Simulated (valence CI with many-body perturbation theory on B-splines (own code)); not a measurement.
Questions on Db33+

Level of theory: configuration interaction combined with many-body perturbation theory (CI+MBPT): four valence electrons over a frozen Dirac-Fock core [Xe] 4f14, a basis of 7 s, 7 p, 8 d, 6 f, 4 g, 1 h functions for each j, with the one-electron correlation potential Σ1, the two-electron term Σ2, the three-electron term Σ3, Breit, model QED; selected CI, second order for the rest, scaled by the run's own slope (own B-spline code, finite nucleus).

The last digits are not significant, and no measured levels were compared; by estimate large intervals hold to a few tenths of a per cent, small ones and those within an open d or f shell to about a per cent. Excitations out of the core, of the other parity, are not computed and may begin above about 112 eV (a cautious bound); beyond it only levels of the ground parity were kept, without lifetimes.

Levels are named by their leading jj configuration (3d3/2^4 stands for four electrons in 3d with j = 3/2), which in mixed levels can hold well under half, so a name can repeat and another be missing.

Rates and lifetimes use the calculated energies. Strong lines usually hold to 10 to 20 %, long lifetimes can be off by a factor of two.

Problem. What is the ground level?

Solution. (5d3/2^4) J=0, composition 61 % 5d4 3P + 24 % 5d4 5D + 15 % 5d4 1S.

Problem. Name the longest-lived excited levels whose lifetime is computed, and their main decay.

Solution. (5d3/2^3 5d5/2) J=3 at 233880 cm⁻¹ lives 54.4 ms, mostly by M1 to (5d3/2^3 5d5/2) J=4. The lifetime of (5d3/2^3 5d5/2) J=4 is too uncertain to give, and may be longer.

Problem. How well does LS coupling describe the low levels?

Solution. Among the lowest 20 levels the leading LS term, summed over configurations, holds 49 % on average. For single configurations the figures are 49 % in LS and 98 % in jj coupling. Terms mix most in the J = 4 level at 221280 cm⁻¹, where the leading one holds 28 %.

Problem. What is the ionisation energy?

Solution. 1089.9 eV; NIST lists 1089 ± 5 eV (theoretical).

The run behind this took 94 s of wall time on one thread of Intel Xeon at 2.3 GHz. The host was shared with other jobs.
